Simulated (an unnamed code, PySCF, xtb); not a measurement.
Breaking the Al1–H2 bond in AlH5O (SMILES O.[AlH3]) (multiplicity 1 held, fragments rigid). Energies count from the point at 1.590 Å.
Geometry at that point (charge 0, multiplicity 1):
```xyz
7

Al    -0.6979     0.3557    -0.1088
H     -0.9357     0.8594     1.3803
H     -0.1970     1.4363    -1.1709
H     -1.5082    -0.8913    -0.6710
O      1.0645    -0.6119     0.2251
H      1.7612    -0.0706     0.6184
H      1.4368    -1.0625    -0.5438
```

```csv
level,energy at R = 5.087 Å (kcal/mol),cost
GFN2-xTB,110.51,-
R-HF/3-21G,157.22,-
R-HF/6-31G*,155.55,-
U-HF/6-31G*,71.95,-
R-HF/cc-pV(T+d)Z,145.29,-
U-HF/cc-pV(T+d)Z,71.61,-
R-PBE/cc-pV(T+d)Z,104.67,×1
U-PBE/cc-pV(T+d)Z,85.33,-
R-r2SCAN/cc-pV(T+d)Z,113.08,×2
U-r2SCAN/cc-pV(T+d)Z,86.70,-
R-B3LYP/cc-pV(T+d)Z,114.65,×0.6
U-B3LYP/cc-pV(T+d)Z,90.19,-
R-wB97X-V/cc-pV(T+d)Z,138.13,×1
U-wB97X-V/cc-pV(T+d)Z,92.62,-
R-MP2/6-31G*,117.65,-
R-MP2/cc-pV(T+d)Z,124.91,-
U-MP2/cc-pV(T+d)Z,87.67,-
R-SCS-MP2/cc-pV(T+d)Z,120.89,-
U-SCS-MP2/cc-pV(T+d)Z,91.05,-
R-CCSD/cc-pV(T+d)Z,97.74,-
U-CCSD/cc-pV(T+d)Z,90.77,-
R-CCSD(T)/cc-pV(T+d)Z,76.10,×8
U-CCSD(T)/cc-pV(T+d)Z,90.80,-
"CASSCF(2,2)/cc-pV(T+d)Z",79.99,-
"SC-NEVPT2 on CASSCF(2,2)/cc-pV(T+d)Z",86.62,-
"FIC-NEVPT4(SD) on CASSCF(2,2)/cc-pV(T+d)Z",90.08,-
"FIC-MRCISD on CASSCF(2,2)/cc-pV(T+d)Z",89.06,-
"FIC-MRCISD+Q on CASSCF(2,2)/cc-pV(T+d)Z",90.71,-
```

The rows run from 71.61 (U-HF/cc-pV(T+d)Z) to 157.22 kcal/mol (R-HF/3-21G). In cc-pV(T+d)Z the value moves R-HF 145.29, R-MP2 124.91, R-CCSD 97.74, R-CCSD(T) 76.10, a shift of -69.19 from R-HF to R-CCSD(T). At this stretch restricted coupled cluster fails, so neither value is the bond's true energy: R-CCSD ends too high and R-CCSD(T) falls far too low, against 90.71 from FIC-MRCISD+Q and 90.80 from U-CCSD(T). The 4 U-functionals in cc-pV(T+d)Z without D3 or D4 span 7.30, from U-PBE to U-wB97X-V.

Restricted levels (R-, RO-) in cc, def2 and unpolarised 6-31G sets keep to the state of the molecule at rest. U- levels take the lowest unrestricted solution at each point, which mixes spins at long bonds. Active spaces are followed from a long bond inwards. Curves can end on different states.

Cores are frozen in the correlated methods. Rows in 3-21G, 6-31G* carry no dispersion term and start afresh at each structure (6-31G* with six Cartesian d functions). MP2/6-31G* freezes PySCF's default core.

Doubts at one or more of the structures used: a restricted determinant that unrestricted orbitals would lower (R-HF/3-21G, R-HF/6-31G*, R-HF/cc-pV(T+d)Z, R-PBE/cc-pV(T+d)Z, R-r2SCAN/cc-pV(T+d)Z, R-B3LYP/cc-pV(T+d)Z, R-wB97X-V/cc-pV(T+d)Z, R-MP2/6-31G*, R-MP2/cc-pV(T+d)Z, R-SCS-MP2/cc-pV(T+d)Z, R-CCSD/cc-pV(T+d)Z, R-CCSD(T)/cc-pV(T+d)Z); a spin-contaminated determinant (U-HF/6-31G*, U-HF/cc-pV(T+d)Z, U-PBE/cc-pV(T+d)Z, U-r2SCAN/cc-pV(T+d)Z, U-B3LYP/cc-pV(T+d)Z, U-wB97X-V/cc-pV(T+d)Z, U-MP2/cc-pV(T+d)Z, U-SCS-MP2/cc-pV(T+d)Z, U-CCSD/cc-pV(T+d)Z, U-CCSD(T)/cc-pV(T+d)Z); other coupled-cluster roots lie near (R-CCSD/cc-pV(T+d)Z, R-CCSD(T)/cc-pV(T+d)Z); T1 above 0.05 (R-CCSD/cc-pV(T+d)Z, R-CCSD(T)/cc-pV(T+d)Z).

Programs: unnamed code; PySCF for 3-21G rows, 6-31G* rows; xtb for the GFN methods.  The GFN methods have no spin term and hold the electronic entropy of 300 K.

Costs are rough ratios of core time to R-PBE/cc-pV(T+d)Z (about 4 s over the structures, on one shared machine); a dash marks a level with no comparable run of its own.
